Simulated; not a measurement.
PBE against PBE0 for FH5O2Si2 (SMILES O[SiH2][Si@H](O)F), multiplicity 1. Each level is taken at its own relaxed geometries (where no basis is named, def2-TZVP; DFT functionals carry a dispersion term only where D3 is named).

The structure compared is the lowest at PBE0 among those that both levels reach and that pass the checks made (modes over 15 cm⁻¹, clear bonding, no singlet with degenerate open orbitals and, where defined, T1 under 0.022 for singlets or 0.03 for open shells and <S²> within 0.1 of the pure value). Its geometry at PBE0:

```xyz
10

O     -0.6318     1.3339     1.0041
Si     0.7553     0.8424     0.2295
Si     0.0297    -1.2118    -0.6582
O     -1.6045    -1.1507    -0.6647
F      0.5532    -2.3974     0.2834
H     -0.6169     2.1575     1.4939
H      1.8967     0.7315     1.1809
H      1.1550     1.8180    -0.8260
H      0.4639    -1.5582    -2.0295
H     -2.0008    -0.5652    -0.0133
```
Charge 0, spin multiplicity 1.

```csv
quantity,PBE,PBE0,PBE − PBE0
"O[SiH2][Si@H](O)F (C1) above O[SiH2][Si@H](O)F (C1) [another conformation, F–Si–O–H torsions 68° against 92°] (kcal/mol)",0.4,0.3,0.0
O[SiH2][Si@@H](O)F (C1) above O[SiH2][Si@H](O)F (C1) [sorted bond angles differing by up to 8°; O–Si–Si–O torsions 60° against 19°] (kcal/mol),1.7,1.5,+0.3
O[SiH2][Si@H](O)F (C1) above O[SiH2][Si@H](O)F (C1) [sorted bond angles differing by up to 12°; F–Si–Si–O torsions 180° against 100°] (kcal/mol),1.0,1.2,-0.2
mean F–Si bond (Å),1.622,1.602,+0.020
mean O–H bond (Å),0.972,0.960,+0.012
mean O–Si bond (Å),1.669,1.649,+0.020
mean Si–H bond (Å),1.497,1.487,+0.010
mean Si–Si bond (Å),2.363,2.352,+0.010
highest mode (cm⁻¹),3752,3914,-162
harmonic zero-point energy (kcal/mol),35.08,36.40,-1.32
```

Energy differences are electronic, without zero-point terms. The ab initio and DFT runs are restricted. Only some starts were tried; other isomers or loose complexes may lie lower. Modes are matched by rank, not by symmetry. 

PBE0 is itself an approximate functional, so these are differences between two approximations. Differences are taken before rounding.
Bonds are judged by distance (1.2 times the sum of covalent radii, 1.32 for bridging hydrogen, 1.5 where pieces are held stiffly; atoms across a flat four-ring of two O, N, S or halogen bridges, and doubly bridged s-block atoms, are not joined).
